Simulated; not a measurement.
`C[Si](O)([SiH3])S` and `C[Si](O)(S)BF` differ in one atom or group.

PBE0-D4/def2-TZVP geometries, multiplicity 1. Each molecule was computed in one conformer, which needn't be the lowest.

```
                               property  `C[Si](O)([SiH3])S`
HOMO–LUMO gap (ωB97M-V/def2-TZVPP) / eV                11.24
     HOMO energy (PBE0/def2-TZVPP) / eV                -7.35
  HOMO–LUMO gap (B3LYP/def2-TZVPP) / eV                 7.00
     LUMO energy (PBE0/def2-TZVPP) / eV                 0.09
  HOMO energy (ωB97M-V/def2-TZVPP) / eV                -9.47
    LUMO energy (B3LYP/def2-TZVPP) / eV                -0.13
```

Question: What does the change do to each property? (An estimate is asked.)

Answer: The calculation gave: 
| property | `C[Si](O)(S)BF` | shift |
| --- | --- | --- |
| HOMO–LUMO gap (ωB97M-V/def2-TZVPP) / eV | 9.81 | -1.43 |
| HOMO energy (PBE0/def2-TZVPP) / eV | -7.34 | 0.01 |
| HOMO–LUMO gap (B3LYP/def2-TZVPP) / eV | 5.29 | -1.71 |
| LUMO energy (PBE0/def2-TZVPP) / eV | -1.63 | -1.72 |
| HOMO energy (ωB97M-V/def2-TZVPP) / eV | -9.47 | 0.00 |
| LUMO energy (B3LYP/def2-TZVPP) / eV | -1.83 | -1.70 |

B3LYP here is the variant with VWN-RPA as its local correlation; programs differ in this.

Positive LUMOs are unbound, so they and the gaps depend on the basis.

Wall-clock times of runs on species here (12 to 13 atoms): PBE0-D4/def2-TZVPP single point (2 runs), 1.7 to 4.1 s each on 2 to 4 threads, plus one NVIDIA H100 GPU for one of the runs; PBE0-D4/def2-TZVP relaxation (2 runs), 25 to 40 s each on 2 to 4 threads, plus one NVIDIA H100 GPU for one of the runs. They ran on AMD EPYC 7R13 or Arm Neoverse V2. The hosts and some GPUs were shared, and the program was a development build.
